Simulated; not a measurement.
The numbers below are computed, except where a source is named.
Initial-state core-level shifts of the thorium ion Th+ when its valence configuration changes from [Rn] 6d1 7s2. Code: a radial shooting solver on a logarithmic mesh with Libxc functionals. Model: Dirac Kohn-Sham, PBEsol, spin-unpolarised, spherical densities, finite nucleus; open shells fill j = l - 1/2 first; Fermi nuclear charge, rms radius 5.7848 fm. Shifts are changes of the shell-averaged eigenvalues in eV (positive: less bound); the change of the density at the nucleus, which sets a Mossbauer isomer shift, is in e/bohr^3, on a base of 5.21e+06.

valence              2p      4p      4d      5s  density at nucleus
6d0.5 7s2 7p0.5  -1.342  -1.328  -1.329  -1.314               +29.0
6d1 7s1 7p1      -0.925  -0.932  -0.931  -0.926              -151.3
5f1 6d1 7p1      +4.994  +5.274  +5.272  +5.193              -420.3
7s2 7p1          -2.702  -2.672  -2.672  -2.640               +60.5
5f1 7s2          +4.442  +4.754  +4.751  +4.678              -108.9
5f0.5 6d1 7s1.5  +3.102  +3.249  +3.248  +3.197              -151.0
5f1 6d1 7s1      +5.919  +6.203  +6.201  +6.118              -283.8
6d2 7s1          +1.673  +1.645  +1.646  +1.628              -193.5
5f0.5 6d0.5 7s2  +2.297  +2.459  +2.457  +2.413               -56.4

Cost: 10 timed runs behind this took 0.2 to 0.24 s of wall time each (median 0.21 s), on one thread of Intel Xeon Platinum 8375C. The hosts were shared, so the times are rough.
